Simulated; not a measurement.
`[CH3][W](=[O])(=[S])[Cl]` + NH₃ → `[NH2][W](=[O])(=[S])[Cl]` + CH₄  (ligand exchange at a W–C bond)

Computed with an electronic-structure code on PBE0-D4/def2-TZVP structures; ΔE is electronic, products minus reactants. CCSD(T)/CBS is the MP2 limit (def2-TZVPP, def2-QZVPP) plus CCSD(T) − MP2 in def2-TZVPP, frozen cores. This one scheme is used for every species. DFT in def2-TZVPP. B3LYP here is the variant with VWN-RPA as its local correlation; programs differ in this. HSE06 is defined as in plane-wave codes. Elements past krypton have def2 core potentials. For W outer-core shells are correlated without core-valence functions, which leaves a few kJ/mol of doubt a bond. One conformer a species, not always the lowest.

**Question.** Is it downhill or uphill in electronic energy at CCSD(T)/CBS, and by how much? (Best estimate.)

**Answer.** The calculation gave: Downhill: ΔE = -91.2 kJ/mol.

**Question.** What do these levels give: LDA (SPW92), PBE-D4, HSE06-D4, ωB97M-V, PBE-QIDH, r2SCAN, B3LYP, r2SCANh, RPA@PBE/def2-TZVPP, MP2/def2-SVP, CCSD/def2-TZVPP, SCS-MP2/def2-QZVPP? (Best estimate.)

**Answer.** The calculation gave: LDA (SPW92) -99.0, PBE-D4 -96.0, HSE06-D4 -94.5, ωB97M-V -94.5, PBE-QIDH -93.9, r2SCAN -99.1, B3LYP -99.8, r2SCANh -98.1, RPA@PBE/def2-TZVPP -91.3, MP2/def2-SVP -103.5, CCSD/def2-TZVPP -90.7, SCS-MP2/def2-QZVPP -93.2 kJ/mol.

Largest T1 diagnostic among the species: 0.023, so the coupled-cluster value is less sure than usual.

Leaving LDA and LC-ωPBE aside and taking each functional with its dispersion term where it has one, the values, not all of them listed here, spread over 7.3 kJ/mol, from CAM-B3LYP-D4 to PBE-QIDH. In def2-TZVPP, CCSD(T) changes the Hartree–Fock value by +6.0 kJ/mol (the triples alone add −1.3 kJ/mol) and MP2 changes it by +4.6 kJ/mol.

Wall-clock times of runs on species here (4 to 8 atoms): PBE0-D4/def2-TZVPP single point (4 runs), 0.25 to 4.1 s each; LC-wPBE/def2-TZVPP single point (3 runs), 0.75 to 3.4 s each; wB97M-V/def2-TZVPP single point (4 runs), 0.9 to 15 s each; CCSD(T)/def2-TZVPP single point (4 runs), 0.55 s to 4.6 min each. They ran on 2 to 4 threads of various AMD EPYC and Arm Neoverse processors (where recorded). Some hosts were shared, so the times are rough. The program was a development build.
